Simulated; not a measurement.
Input (RPA@PBE/cc-pV(T+d)Z):
A basis named .json is the Basis Set Exchange file of that set.

Input:
```yaml
crystal:
  periodic: [false, false, false]
  atoms:
    - {symbol: C, position_ang: [0.58240357, -0.78592018, 0.41261046]}
    - {symbol: C, position_ang: [-0.80110020, -0.41460288, 0.65693758]}
    - {symbol: Cl, position_ang: [-1.63767238, 0.16900667, -0.90370451]}
    - {symbol: Cl, position_ang: [1.79932945, 0.40702807, 0.39008991]}
    - {symbol: H, position_ang: [0.86121799, -1.73769746, -0.01329177]}
    - {symbol: H, position_ang: [-0.90412970, 0.41499987, 1.34907487]}
    - {symbol: H, position_ang: [-1.39307878, -1.26675440, 0.97837705]}
basis:
  gaussian:
    orbitals: cc-pV_T+d_Z.json
hamiltonian:
  xc: pbe
magnetization: {spin_polarized: true, initial_magnetization: 1}
correlation: {method: rpa, electrons: outside_noble_gas}
```

End of the output:

```
integrals: 0.31 GiB planned
1057 factors; integrals over basis functions are off by at most 9.3e-4 eV
mean field: 0.82 GiB planned
mean field evaluation 1: about -27145.5509 eV, gradient 4.6e1 eV
mean field evaluation 2: about -27145.5446 eV, gradient 4.6e1 eV
mean field evaluation 4: about -27155.4058 eV, gradient 7.7e0 eV
mean field evaluation 8: about -27155.6594 eV, gradient 3.4e-1 eV
mean field evaluation 16: about -27155.6602 eV, gradient 2.7e-4 eV
mean field -27155.66015135 eV, -997.9521037947 hartree, gradient 6.7e-6 eV, S^2 0.753820; 0 other end points of the search recorded, 0 dependent functions left out
12 core orbitals not correlated
reference -27115.06712661 eV, -996.4603376504 hartree; 13, 12 occupied and 155, 156 virtual orbitals, 1057 factors
Total energy: -27146.62082088 eV, -997.6199145270 hartree
```

It need not be the lowest isomer of its formula.
